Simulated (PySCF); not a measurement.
Two species compared at the same levels of theory.

First species: C10H14O.
Geometry (PBE0-D3(BJ)/def2-SVP, Å), atoms numbered from 1 in this order:
```
atom  x, y, z in Å
C1    -4.6745   -0.2295    0.7732
C2    -3.3372    0.4936    0.7556
C3    -2.1471   -0.4545    0.7490
C4    -0.8192    0.2678    0.7194
O5     0.2071   -0.6925    0.7234
C6     1.4931   -0.2871    0.6959
C7     2.4612   -1.3018    0.7002
C8     3.8113   -0.9806    0.6736
C9     4.2237    0.3544    0.6424
C10    3.2613    1.3584    0.6385
C11    1.8989    1.0521    0.6653
H12   -4.7919   -0.8711   -0.1148
H13   -5.5169    0.4782    0.7855
H14   -4.7669   -0.8761    1.6603
H15   -3.2677    1.1629    1.6315
H16   -3.2861    1.1526   -0.1294
H17   -2.1720   -1.1036    1.6406
H18   -2.2000   -1.1274   -0.1236
H19   -0.7233    0.9356    1.5976
H20   -0.7455    0.9047   -0.1833
H21    2.1200   -2.3385    0.7252
H22    4.5534   -1.7830    0.6779
H23    5.2862    0.6053    0.6211
H24    3.5669    2.4075    0.6146
H25    1.1666    1.8596    0.6629
```

Second species: myrtenal, C₁₀H₁₄O.
Geometry (PBE0-D3(BJ)/def2-SVP, Å), atoms numbered from 1 in this order:
```xyz
25
C10H14O angstrom
C     -1.2925    1.1512    0.8286
C     -0.9764    0.0233   -0.1384
C     -2.2162   -0.2511   -0.9838
C     -0.3424   -1.2946    0.4152
C      0.6956   -0.9974    1.5005
C      1.6428    0.0670    1.0388
C      1.4548    0.6260   -0.1727
C      2.3214    1.7115   -0.6454
O      2.1851    2.2892   -1.6973
C      0.3201    0.1120   -1.0153
C      0.3802   -1.4324   -0.9428
H     -0.4396    1.4343    1.4591
H     -2.1256    0.8642    1.4907
H     -1.6045    2.0511    0.2749
H     -2.5173    0.6598   -1.5248
H     -2.0674   -1.0444   -1.7288
H     -3.0591   -0.5513   -0.3407
H     -1.0333   -2.0937    0.7289
H      0.2109   -0.6791    2.4420
H      1.2569   -1.9146    1.7577
H      2.4594    0.3951    1.6921
H      3.1471    1.9849    0.0627
H      0.2739    0.6235   -1.9869
H     -0.2360   -1.9254   -1.7043
H      1.3825   -1.8874   -0.9420
```

Levels: B3LYP/def2-SVPD for HOMO energy, LUMO energy, HOMO–LUMO gap and static isotropic polarisability; TDDFT B3LYP/def2-SVPD for lowest singlet excitation; TDA B3LYP/def2-SVPD for lowest triplet excitation (Tamm–Dancoff). Geometries: PBE0-D3(BJ)/def2-SVP. All species are isolated and taken at one optimised geometry, non-relativistic unless stated. Electronic properties by PySCF.

The conformers computed, where there is a choice (atom-mapped SMILES and torsion angles):
- `[CH3:1][CH2:2][CH2:3][CH2:4][O:5][c:6]1[cH:7][cH:8][cH:9][cH:10][cH:11]1`: C1–C2–C3–C4 179°, C2–C3–C4–O5 180°, C3–C4–O5–C6 180°, C4–O5–C6–C7 180°

The conformers of `CC1(C)[C@@H]2CC=C(C=O)[C@H]1C2` aren't listed.

Problem. Which has the higher HOMO energy?

Solution. The first: -6.18 eV against -7.12 eV, a difference of 0.94 eV.

Problem. Which has the higher S1 energy?

Solution. The first: 5.03 eV against 3.70 eV, a difference of 1.33 eV.

Problem. Which of the two has the higher LUMO energy, and by how much?

Solution. The first: -0.39 eV against -1.87 eV, a difference of 1.48 eV.

Problem. Which of the two has the higher T1 energy, and by how much?

Solution. The first: 4.02 eV against 3.21 eV, a difference of 0.81 eV.

Problem. Which has the higher static isotropic polarisability?

Solution. The first: 126.1 au against 116.8 au, a difference of 9.3 au.

Problem. Which has the higher HOMO–LUMO gap?

Solution. The first: 5.79 eV against 5.25 eV, a difference of 0.54 eV.

On the first: No computed singlet falls in the visible range (750 to 380 nm, 1.65 to 3.26 eV); S1 lies 1.77 eV above its blue end. The 10 singlets span 5.03 to 6.93 eV, and their oscillator strengths add up to 1.19.

On the second: The polarisability is 17.31 Å³ as a volume (1 au = 0.148185 Å³), or 1.42 au for each of the 82 electrons. S1 lies 1.55 eV below the HOMO–LUMO gap; its leading configuration is HOMO→LUMO, weight 0.96.

Of two timed runs behind this (TDDFT B3LYP/def2-SVPD; inputs of 25 atoms), the shorter took 2.2 min of wall time and the longer 3.7 min, on 1 to 2 threads of Intel Xeon Platinum 8488C or Intel Xeon at 2.5 GHz. The hosts were shared with other jobs, which can slow a run.
